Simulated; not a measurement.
PBE against PBE0 for TaI5. Each level is taken at its own relaxed geometries (where no basis is named, def2-SVP with def2 ECPs; DFT functionals carry a dispersion term only where D3 is named).

The structure compared is the lowest at PBE0 among those that both levels reach and that pass the checks made (modes over 15 cm⁻¹, clear bonding, no singlet with degenerate open orbitals and, where defined, T1 under 0.022 for singlets or 0.03 for open shells and <S²> within 0.1 of the pure value). Its geometry at PBE0:

```xyz
6

Ta     0.0000     0.0001     0.0000
I      2.2121    -0.4407    -1.4085
I      1.2115    -1.0043     2.2116
I     -1.2054     1.0067    -2.2138
I     -1.8679    -1.8839     0.1639
I     -0.3502     2.3221     1.2467
```
Charge 0, spin multiplicity 1.

```csv
quantity,PBE,r2SCAN,PBE0,PBE − PBE0
mean I–Ta bond of the singlet (Å),2.704,2.694,2.681,+0.023
highest mode of the singlet (cm⁻¹),205,212,214,-9
harmonic zero-point energy of the singlet (kcal/mol),1.90,1.97,1.98,-0.08
```

Singlets are unrestricted at PBE, r2SCAN, PBE0. Only some starts were tried; other isomers or loose complexes may lie lower. Multiplicity 3 is left out (borderline bonding at PBE0). Multiplicity 5 is left out (borderline bonding at PBE0). Modes are matched by rank, not by symmetry. 

PBE0 is itself an approximate functional, so these are differences between two approximations. Differences are taken before rounding.
Like structures have the same bonds, angles within 12° and torsions within 30°; open shells and d-metal species must also agree within 0.045 Å and 12 % in the top mode, and such a diatomic may not be both longer by over 0.015 Å and stiffer by over 3 % at one level, to screen out the grossest mismatches of electronic state.
Spin–orbit coupling is left out, which matters for heavy atoms.
Bonds are judged by distance (1.2 times the sum of covalent radii, 1.32 for bridging hydrogen, 1.5 where pieces are held stiffly; atoms across a flat four-ring of two O, N, S or halogen bridges, and doubly bridged s-block atoms, are not joined).
